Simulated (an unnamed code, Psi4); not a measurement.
The Psi4 input:
```
memory 2 GB

molecule mol {
-1 1
  C     1.151260   -0.028036    0.093486
  N    -0.034819    0.231135   -0.593676
  C    -1.133800   -0.087866    0.204210
  H     1.298683   -1.117983    0.424343
  H     1.286495    0.552328    1.075359
  H     2.018235    0.223098   -0.534618
  H    -1.191461   -1.183183    0.545005
  H    -2.069329    0.116073   -0.336552
  H    -1.203649    0.487129    1.196021
}

set basis def2-svpd
set reference rhf
set freeze_core true
set mp2_type conv
set scf_type pk
set puream true
set d_convergence 1e-8

energy('mp2')
print_variables()
```

Write the same job for the unnamed code.

Several could match; the one computed here: 
Unnamed-code input:
```yaml
crystal:
  periodic: [false, false, false]
  atoms:
    - {symbol: C, position_ang: [1.15126027, -0.02803596, 0.09348574]}
    - {symbol: N, position_ang: [-0.03481890, 0.23113525, -0.59367634]}
    - {symbol: C, position_ang: [-1.13380050, -0.08786566, 0.20421031]}
    - {symbol: H, position_ang: [1.29868286, -1.11798318, 0.42434344]}
    - {symbol: H, position_ang: [1.28649461, 0.55232835, 1.07535851]}
    - {symbol: H, position_ang: [2.01823511, 0.22309803, -0.53461814]}
    - {symbol: H, position_ang: [-1.19146085, -1.18318258, 0.54500548]}
    - {symbol: H, position_ang: [-2.06932891, 0.11607341, -0.33655174]}
    - {symbol: H, position_ang: [-1.20364910, 0.48712896, 1.19602055]}
basis:
  gaussian:
    orbitals: def2-SVPD
total_charge: -1
magnetization: {spin_polarized: false}
correlation: {method: mp2, electrons: outside_noble_gas}
accuracy: high
```

Both were run: Psi4 gave -133.994371 Eh and the unnamed code -133.994371 Eh, 0.000 mEh apart.
